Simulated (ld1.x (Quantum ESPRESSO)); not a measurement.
**Hf TM: all-electron and pseudo phase curves**

ld1.x (Quantum ESPRESSO) 7.5 input, shortened:

```
&input
   title='Hf', zed=72., rel=2, dft='PZ', iswitch=3,
   config='[Xe] 4f14 5d2 6s1.75 6p0', rel_dist='average'
 /
 &inputp
   pseudotype=2, tm=.true., lloc=-2, rcloc=2.10,
   nlcc=.true.
 /
3
6S  1  0   1.75   0.00  2.95  2.95  0.0
6P  2  1   0.00   0.00  3.95  3.95  0.0
5D  3  2   2.00   0.00  2.80  2.80  0.0
 &test
   configts(1)='5d2 6s1.75 6p0'
 /
```

Open shells are filled in proportion to 2j + 1 (rel_dist='average').

The phase is arctan(r·u′/u) with u = r·R(r), unwrapped; energies in Ry, scanned from -2 to 5 Ry. A pole is an energy at which the radial function vanishes at the test radius. The pseudo phase is shifted by a multiple of π to meet the all-electron one at the reference energy, and phase errors are pseudo minus all-electron; the curves can meet again beyond the range given. Levels narrower than the energy grid can be missing from the lists of poles.

Q: For each channel, where are the poles, and over which energies does the pseudopotential scatter like the atom?

A:

```tsv
channel	radius (bohr)	reference energy (Ry)	poles, all-electron	poles, pseudo	unbroken range about the reference energy with phases within 0.05 rad	phase error 1 Ry above the reference energy (rad)
s	4.28	-0.49	-0.15, 2.75	-0.18, 0.09, 2.85	below -0.1	-3.090
p1/2	4.28	-0.22	0.40, 3.46	0.36, 1.48, 4.28	below 0.6	-0.092
p3/2	4.28	-0.19	0.57, 3.75	0.46, 1.24, 4.31	below 0.5	-0.486
d3/2	4.28	-0.35	-0.26, 1.78	-0.25, 1.81	below 2.9	+0.036
d5/2	4.28	-0.31	-0.21, 1.83	-0.21, 1.86	below 3.0	+0.033
```

Phases in the p1/2 channel:

```tsv
E (Ry)	all-electron	pseudo
-2.00	1.386	1.385
-1.52	1.349	1.348
-1.04	1.274	1.272
-0.56	1.005	1.002
-0.08	-1.116	-1.119
0.40	-1.572	-1.590
0.88	-1.721	-1.895
1.36	-1.974	-4.639
1.84	-3.749	-4.854
2.32	-4.497	-5.295
2.80	-4.631	-7.429
3.28	-4.694	-7.717
3.76	-4.741	-7.802
4.24	-4.788	-7.851
4.72	-4.861	-7.893
```

Time and hardware: the run behind this needed 2.3 s on one thread (processor not recorded).
